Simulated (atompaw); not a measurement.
## LDA (PW92) PAW (atompaw) dataset for Cu, scalar-relativistic all-electron reference.

Input for atompaw 4.2.0.5:

```
Cu 29
LDA-PW scalarrelativistic loggrid 1500 logderivrange -10 5 376
4 4 3 0 0 0
4 0 0.5
4 1 0.5
0 0 0
c
c
v
v
c
v
v
v
2
1.50 1.40 1.40 0.95
n
n
y
4.75
n
custom polynom vanderbiltortho sinc
3 0 troulliermartins
1.25
1.50
0.80
1.15
0.70
1.50
PWSCFOUT
UPFDX 0.0125d0 UPFXMIN -7.d0 UPFZMESH 29.d0
END
```

Command:

```bash
atompaw < Cu.input > Cu.log
```

Output (summary file):

```
Completed calculations for Cu (AE)

 Exchange-correlation type: LDA, Perdew-Wang correlation

 Radial integration grid is logarithmic
 r0 =   2.8831811E-04 h =   8.3612251E-03   n =      1500 rmax =   8.0000000E+01

 Scalar relativistic calculation

 AEatom converged in  45 iterations
   nz     =  29.00
   delta  =       6.216355418038E-16

 All Electron Orbital energies:
  n  l      occupancy      energy
  1  0      2.0000000E+00 -6.4932236E+02
  2  0      2.0000000E+00 -7.8014413E+01
  3  0      2.0000000E+00 -8.4726011E+00
  4  0      5.0000000E-01 -4.1595427E-01
  2  1      6.0000000E+00 -6.7433442E+01
  3  1      6.0000000E+00 -5.3775185E+00
  4  1      5.0000000E-01 -1.0334490E-01
  3  2      1.0000000E+01 -4.7354780E-01

 Total energy
   Total                    :    -3304.37445631171295

 ---
 Completed calculations for Cu (SC)

 Exchange-correlation type: LDA, Perdew-Wang correlation

 Radial integration grid is logarithmic
 r0 =   2.8831811E-04 h =   8.3612251E-03   n =      1500 rmax =   8.0000000E+01

 Scalar relativistic calculation

 SCatom converged in   3 iterations
   nz     =  29.00
   delta  =       9.894485993388E-17

 Valence Electron Orbital energies:
  n  l      occupancy      energy
   3  0      2.0000000E+00 -8.4726011E+00
   4  0      5.0000000E-01 -4.1595427E-01
   3  1      6.0000000E+00 -5.3775185E+00
   4  1      5.0000000E-01 -1.0334490E-01
   3  2      1.0000000E+01 -4.7354780E-01

 Total energy
   Total                    :    -3304.37445631257560
   Valence                  :     -481.23215826584362

 PAW parameters:
       lmax =            2
         rc =    1.5072051654340812
        irc =         1025
   rc_shape =    1.4096677214696889
    rc_vloc =    1.4096677214696889
    rc_core =   0.95149388145802449
   Vloc: Norm-conserving Troullier-Martins with l= 3;e=   0.0000E+00
   Projector type: polynomial pseudization + Vanderbilt ortho.
   Sinc^2 compensation charge shape zeroed at   1.4097E+00

 Number of basis functions     6
 No.   n  nodes  l      Energy         Cp coeff         Occ
  1    3    2    0   -0.8472601E+01  0.3297745E+00  0.2000000E+01
  2    4    3    0   -0.4159543E+00  0.8956293E+01  0.5000000E+00
  3    3    1    1   -0.5377518E+01  0.1441432E+01  0.6000000E+01
  4    4    2    1   -0.1033449E+00  0.1567881E+03  0.5000000E+00
  5    3    0    2   -0.4735478E+00 -0.1729589E+00  0.1000000E+02
  6  999    1    2    0.4750000E+01  0.1710749E+01  0.0000000E+00

 Eigenvalues of overlap operator (in the basis of projectors):
    1        7.16179952E-01
    2        7.26009393E-01
    3        7.94485984E-01
    4        1.49039835E+02
    5        3.69362974E+03
    6        7.25893080E+04

 Orbital leakage outside PAW augmentation regions
   orb  is_core?  %out_of_sphere
   1 0    T           0.00
   2 0    T           0.00
   3 0    F           1.12
   4 0    F          91.55
   2 1    T           0.00
   3 1    F           2.43
   4 1    F          98.18
   3 2    F          18.01

 Summary of PAW energies
   Total valence energy     :   -481.23216124978791
   Smooth energy            :    114.15419024210159
   One center               :   -595.38635149188951
   Smooth kinetic           :    207.56787453280822
   Vloc energy              :    -70.29850540564928
   Smooth exch-corr         :    -35.56118927158882
   One-center xc            :    -94.17753406208966
```

The run took about 7.6 s on one core of a shared server CPU.
